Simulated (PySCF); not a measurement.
# `C=CC[P@@](C)(=O)C=C`, C$_{6}$H$_{11}$OP

Geometry:
```
atom   x (Å)   y (Å)   z (Å)
  C1   2.723   1.103   0.838
  C2   1.443   1.086   1.162
  C3   0.326   1.204   0.185
  P4  -0.599  -0.401   0.219
  C5   0.594  -1.636  -0.423
  O6  -1.145  -0.739   1.538
  C7  -1.849  -0.228  -1.088
  C8  -3.124  -0.381  -0.776
  H9   3.499   0.991   1.576
 H10   3.050   1.242  -0.180
 H11   1.132   0.942   2.188
 H12   0.685   1.425  -0.820
 H13  -0.388   1.970   0.499
 H14   0.964  -1.375  -1.410
 H15   1.423  -1.691   0.281
 H16   0.092  -2.601  -0.454
 H17  -1.516   0.000  -2.090
 H18  -3.396  -0.609   0.243
 H19  -3.924  -0.293  -1.494
```

Computed, not measured: GIAO B3LYP/pcSseg-1 magnetisability, rotational g tensor and spin-rotation constants, non-relativistic, gas phase (PySCF). Geometry: GFN2-xTB.

Give the nuclear spin-rotation constants along the inertial axes (H = +C I·J) beside the isotropic shieldings.

Rotational constants 3.2638, 1.0365, 1.0121 GHz. A star marks the isotopologue with that one atom substituted, in its own axes.
```csv
atom,isotope,Caa (kHz),Cbb (kHz),Ccc (kHz),mean (kHz),σ (ppm)
P4,31P,5.965,1.868,1.264,3.032,300.9
H9,1H,0.079,-0.103,-0.052,-0.025,26.4
H10,1H,-0.324,-0.122,0.087,-0.119,26.6
H11,1H,-0.323,-0.112,0.102,-0.111,25.3
H12,1H,-0.352,-0.131,0.040,-0.147,29.8
H13,1H,-0.314,0.034,-0.118,-0.133,29.1
H14,1H,-0.399,-0.113,0.011,-0.167,31.2
H15,1H,-0.037,-0.090,-0.096,-0.074,29.8
H16,1H,-0.180,-0.030,-0.125,-0.112,30.6
H17,1H,-0.339,-0.131,0.111,-0.119,25.7
H18,1H,-0.300,-0.118,0.102,-0.105,25.1
H19,1H,0.137,-0.104,-0.055,-0.007,25.4
C1,13C*,1.048,0.178,0.436,0.554,58.4
C2,13C*,1.187,0.172,0.488,0.616,40.0
C3,13C*,0.606,0.205,0.196,0.336,135.5
C5,13C*,0.532,0.151,0.135,0.273,164.8
O6,17O*,-0.262,-0.061,-0.234,-0.186,247.7
C7,13C*,1.123,0.184,0.507,0.605,37.7
C8,13C*,1.251,0.146,0.488,0.629,39.9
```
For the geometry as given, no vibrational averaging.

How do the rotational constants and the g tensor change when H9, H10, H11, H12, H13, H14, H15, H16, H17, H18, H19 are replaced by deuterium?

Constants 2.6719, 0.8961, 0.8664 GHz; g -0.0362, -0.0045, -0.0099, against -0.0436, -0.0050, -0.0117 before.

The PySCF run behind this (19 atoms in its input) took 48 s (wall time) on one thread of Intel Xeon 6975P-C, with a peak memory of 0.91 GiB. The host was shared, so the time is rough.
